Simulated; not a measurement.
Results of the Gaussian-basis code of the program.

A structure relaxed at PBE0-D4/def2-TZVP, charge 0, multiplicity 1:

```tsv
atom	x (Å)	y (Å)	z (Å)
O1	1.432	-1.386	1.505
Si2	1.026	-0.089	0.585
C3	-0.735	0.509	0.646
B4	-0.686	0.103	-0.900
S5	-1.893	0.320	-2.231
N6	0.602	-0.470	-1.054
H7	2.271	-1.354	1.965
H8	2.124	0.910	0.709
H9	-1.402	-0.112	1.246
H10	-0.929	1.559	0.868
H11	-2.853	0.865	-1.469
H12	1.044	-0.855	-1.871
```

Problem. Give its formula and SMILES.

Solution. CH6BNOSSi, `O[SiH]1CB(S)N1`.

Problem. Summarise the bond lengths by kind.

Solution. 1 × O–Si 1.642 Å; 1 × H–O 0.957 Å; 1 × C–Si 1.860 Å; 1 × N–Si 1.735 Å; 1 × H–Si 1.490 Å; 1 × B–C 1.598 Å; 2 × C–H 1.090 to 1.092 Å; 1 × B–S 1.810 Å; 1 × B–N 1.418 Å; 1 × H–S 1.341 Å; 1 × H–N 1.005 Å.

Wall times of runs on this molecule (12 atoms): PBE0-D4/def2-TZVP relaxation, 18 s; PBE0-D4/def2-TZVP vibrational analysis, 90 s. They ran on 4 threads of AMD EPYC 9R45. The hosts were shared with other jobs. The program was a development build.
